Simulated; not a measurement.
Reactions of `[CH3][Al]([F])[BH]O`.

Program: an electronic-structure code. Geometries: PBE0-D4/def2-TZVP. ΔE: electronic, gas phase. CCSD(T)/CBS adds triple-zeta CCSD(T) − MP2 to the extrapolated MP2 energy (def2 sets, frozen cores). This one scheme is used for every species. Double bonds are as drawn, so ΔE can hold a change between cis and trans. DFT in def2-TZVPP. def2 core potentials past Kr. For As, I, Se outer-core shells are correlated without core-valence functions, which leaves a few kJ/mol of doubt a bond. Scalar relativity is left out up to krypton. Each species was taken in one conformer, which may not be the lowest. Close contacts that the SMILES don't draw, and that count in the energies: I···B 2.50 Å in `BCI`.

| reaction | ωB97X-V (kcal/mol) | r2SCAN-D4 (kcal/mol) | PBE-D4 (kcal/mol) | CCSD(T)/CBS(def2) (kcal/mol) |
| --- | --- | --- | --- | --- |
| `[CH3][Al]([F])[BH]O` + `[CH3][Al]([SiH3])[CH2]O` → `[CH3][Al]([SiH3])[BH]O` + `[CH3][Al]([F])[CH2]O` | 2.4 | 1.4 | 1.2 | 2.3 |
| `[CH3][Al]([F])[BH]O` + `O/[C]([AlH2])=C\Cl` → `OB/[C]([AlH2])=C\Cl` + `[CH3][Al]([OH])[F]` | -61.4 | -63.7 | -58.1 | -64.5 |
| `[CH3][Al]([F])[BH]O` + `C#N` → `[CH3][Al]([F])[C]#N` + `BO` | -26.1 | -26.9 | -23.3 | -26.5 |
| `[CH3][Al]([F])[BH]O` + `BCI` → `[CH3][Al]([F])[I]` + `BCBO` | -56.8 | -57.7 | -52.2 | -55.3 |
| `[CH3][Al]([F])[BH]O` + `[SiH3][AsH2]` → `C[SiH2][AsH2]` + `O[BH][AlH][F]` | 1.1 | 1.8 | 1.7 | 1.3 |
| `[CH3][Al]([F])[BH]O` + `COCO` → `C[O][Al]([CH3])[F]` + `OBCO` | -49.9 | -52.3 | -47.8 | -51.7 |
| `[CH3][Al]([F])[BH]O` + `[SiH3][SiH]1CS1` → `[CH3][Al]([SiH3])[BH]O` + `F[SiH]1CS1` | 16.2 | 15.8 | 15.9 | 16.7 |
| `[CH3][Al]([F])[BH]O` + `CNCS` → `OBNCS` + `[CH3][Al]([CH3])[F]` | -55.1 | -58.8 | -55.5 | -56.1 |
| `[CH3][Al]([F])[BH]O` + `[F][AlH][SeH]` → `C[Se][AlH][F]` + `O[BH][AlH][F]` | 13.9 | 15.2 | 13.9 | 14.2 |
| `[CH3][Al]([F])[BH]O` + `CN(C)[Si]Cl` → `[CH3][Al]([Cl])[BH]O` + `CN(C)[Si]F` | -5.2 | -4.5 | -3.0 | -4.2 |

Largest T1 diagnostic: 0.014, for `O[BH][AlH][F]`.

Wall times of runs on species here (3 to 14 atoms): PBE-D4/def2-TZVPP single point (29 runs), 0.35 to 6.5 s each; r2SCAN-D4/def2-TZVPP single point (29 runs), 0.6 to 12 s each; PBE0-D4/def2-TZVP relaxation (29 runs), 1.3 s to 3.3 min each; PBE0-D4/def2-TZVP vibrational analysis (22 runs), 3.6 s to 5.1 min each. They ran on 2 to 4 threads of various AMD EPYC, Arm Neoverse and Intel Xeon processors (where recorded). Some hosts were shared, and the program was a development build.
